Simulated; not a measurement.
Abstraction of Cl: SiCl4 + C2H6Ga → SiCl3 + C2H6ClGa

Gas-phase species: SiCl4 (silicon tetrachloride) `Cl[Si](Cl)(Cl)Cl`, singlet; C2H6Ga `C[CH2][GaH]`, doublet; SiCl3 `Cl[Si](Cl)Cl`, doublet; C2H6ClGa `C[CH2][GaH][Cl]`, singlet. A radical takes Cl: the energy is the difference in strength between the Si–Cl bond broken and the Ga–Cl bond made.

Shapes, held fixed at every level: PBE0-D4/def2-TZVP. Flexible molecules stand in one conformer, not always the lowest. Programs: an electronic-structure code. The zero-point and thermal change to 298 K, harmonic and unscaled (PBE0-D4/def2-TZVP), is +2.7 kJ/mol.

(1) Estimate ΔH(298 K) of this reaction.

## Answers

(1) The highest level, CCSD(T)/def2-TZVPP, gives ΔH(298 K) = -3.9 kJ/mol; the levels span -15.8 to +8.9. That is about zero within the method's error. They disagree on the sign: 1 of 7 are positive. The column of differences is taken from that level and isn't an error. No measured value is set beside it here. Open shells run unrestricted. Relativity is left out for Ga. Outer-core shells of Ga are correlated, in sets that cover them unevenly.

| level | kind | ΔH(298 K) (kJ/mol) | less CCSD(T)/def2-TZVPP |
| --- | --- | --- | --- |
| MP2/def2-SVP | perturbation theory | -3.3 | +0.6 |
| HF/def2-SVP | Hartree–Fock | -15.8 | -11.9 |
| HF/def2-TZVPP | Hartree–Fock | -11.9 | -8.0 |
| B3LYP-D4/def2-TZVPP | global hybrid | -4.4 | -0.5 |
| BHLYP-D4/def2-TZVPP | global hybrid | -2.6 | +1.3 |
| wB97M-V/def2-TZVPP | range-separated hybrid | +8.9 | +12.8 |
| CCSD(T)/def2-TZVPP | coupled cluster or CI | -3.9 | 0.0 |

Time and hardware: 24 timed runs behind this (inputs of 4 to 10 atoms) took 1.7 s to 3.9 min of wall time each (median 6 s), on 2 to 4 threads of Intel Xeon Platinum 8581C (where recorded). Of these: CCSD(T)/def2-SVP single point (4 runs), 1.7 to 4.6 s each; PBE0-D4/def2-TZVP vibrational analysis (4 runs), 48 s to 1.8 min each. The times give a sense of scale, and aren't a controlled comparison. Some hosts were shared with other jobs. The program was a development build.
